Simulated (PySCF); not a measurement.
## From PBE to CCSD(T): MAt along group 13

PBE and CCSD(T) in PySCF with def2-SVP on every atom (core potentials on In, Tl, At), for the lowest determinant that a PBE0 search found; no spin–orbit coupling.

```tsv
molecule	state (unpaired electrons)	PBE Re (Å)	PBE ωe (cm⁻¹)	PBE De (eV)	CCSD(T) Re (Å)	CCSD(T) ωe (cm⁻¹)	CCSD(T) De (eV)
BAt	singlet (closed shell)	2.250	532	3.74	2.243	538	3.13
AlAt	singlet (closed shell)	2.664	285	3.75	2.648	295	3.43
GaAt	singlet (closed shell)	2.696	192	3.68	?	?	?
InAt	singlet (closed shell)	2.895	149	3.53	2.887	155	3.15
TlAt	singlet (closed shell)	2.964	123	3.47	2.967	126	3.07
```

(1) Estimate the CCSD(T) values of GaAt by adding the mean shift from PBE to CCSD(T) of the other rows, and compare with the calculation.

(2) What are the mean differences of PBE from CCSD(T) over the whole series?

In a basis of this size CCSD(T) is itself not converged; it tends to give bonds that are too long and too weak.

Correlated steps freeze the inner cores (5 to 13 orbitals); shallow outer-core shells are correlated. Correlated levels converge slowly with the basis: in double zeta they bind strong bonds too weakly, by up to about 1 eV, and carry superposition errors of some tenths. These are scalar-relativistic numbers at best; spin–orbit coupling would shift them, the dissociation energy most. Where the molecule has an RHF reference, its open-shell atoms are computed with UHF.

Results:

(1) The mean shifts are -0.7 pm, +6 cm⁻¹ and -0.43 eV, which give 2.689 Å, 198 cm⁻¹ and 3.25 eV. CCSD(T)/def2-SVP gives Re = 2.688 Å, ωe = 197 cm⁻¹, De = 3.27 eV.

(2) Re +0.7 pm, ωe -6 cm⁻¹, De +0.42 eV.
